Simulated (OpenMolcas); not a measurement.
# At: terms and fine structure

```yaml
Program: OpenMolcas 26.06
Method: "SS-CASPT2, IPEA 0.25 Eh, imaginary shift 0.1 Eh (closed shells correlated: 5d)"
Basis: ANO-RCC-VTZP [8s7p5d3f2g]
Scalar_Hamiltonian: DKH2, point nucleus
Active_space: 7 electrons in 8 orbitals (6s 6p 7s 7p)
State_averaging: 2S+1 = 2 odd, 3 roots
Spin-orbit_coupling: RASSI with atomic mean-field integrals over the reference wave functions, term energies averaged over their components
```

Spin-free terms above the lowest, with the occupations of the reference (each correlating shell added to its valence partner):

| Configuration | Term | E (cm-1) | Occupations |
| --- | --- | --- | --- |
| 6s2 6p5 | 2P* | 0.0 | 6s 2.00 6p 5.00 |

With spin-orbit coupling, above the lowest level:

```tsv
Configuration	Term	J	E (cm-1)	Term weight %
6s2 6p5	2P*	3/2	0.0	100
6s2 6p5	2P*	1/2	20298	100
```

Spin-orbit coupling puts the lowest level 6766 cm-1 below the lowest spin-free term.

Active for correlation alone: 7p 7s; no level in the range computed is led by a configuration that fills them, so any true level of that kind is missing. Spin-orbit splittings of 6p shells tend to come out small when the coupling is added on scalar orbitals. Levels of configurations outside the active space are missing. The first state left out of the spin-orbit step lies near 120000 cm-1 above the lowest spin-free state of the reference (among the parities and spins computed), and the list stops at four fifths of that energy or lower.

The term weight is that of the spin-free term in the level, not the purity of its configuration. * marks odd parity.

The OpenMolcas run behind this took 2.3 s of wall time on one thread (processor not recorded).
